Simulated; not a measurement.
## One molecule, several partners

N₂ beside different partners, each pair relaxed from a docking trial to one local arrangement, named by its closest contact against the van der Waals radii; a more strongly bound one may exist. Pairs that react, share a proton or have a doubtful reference are left out. Counterpoise interaction energies from the frozen fragments; negative means bound. Gas-phase electronic energies, without zero-point energy, by CCSD(T) at an estimated basis limit (MP2 extrapolated from triple and quadruple zeta, plus CCSD(T) − MP2 in triple zeta); the program, def2-TZVPPD and QZVPPD, frozen cores, on PBE0-D4/def2-TZVP (TZVPD for anions) structures. Extrapolation: Hartree–Fock as exp(−7.88 √X), correlation as X^−2.97.

```csv
partner,"closest contact, atom of N₂ first (Å)",Hartree–Fock limit (kJ/mol),interaction energy (kJ/mol)
CO,N···O 3.37,0.7,-1.2
Br⁻,N···Br 3.84,-2.1,-7.5
PH₃,N···P 3.54,1.5,-2.3
F⁻,N···F 2.58,-6.8,?
HBr,N···H 2.43,0.6,-4.6
HCN,N···H 2.46,-1.9,-5.1
```

(1) What is the interaction energy with F⁻? (Judge from chemistry; the value comes from the calculation.)

The T1 diagnostic stays at or below 0.023. The filled d shells of Br are correlated in sets not built for that, so values that involve them are less sure.

For scale, one of the runs: CCSD(T)/def2-TZVPPD, 173 basis functions, launched by `dft run in.yaml --threads 2 --pin off --events-out ev --progress --plain --max-ram 5222MiB`. Time: 21 s of wall clock on 2 CPU threads of an Arm Neoverse V1; the host was shared. Peak host memory: 1.5 GiB.

Answers

(1) By the calculation: -14.0 kJ/mol. It counts from the two fragments frozen as in the pair.
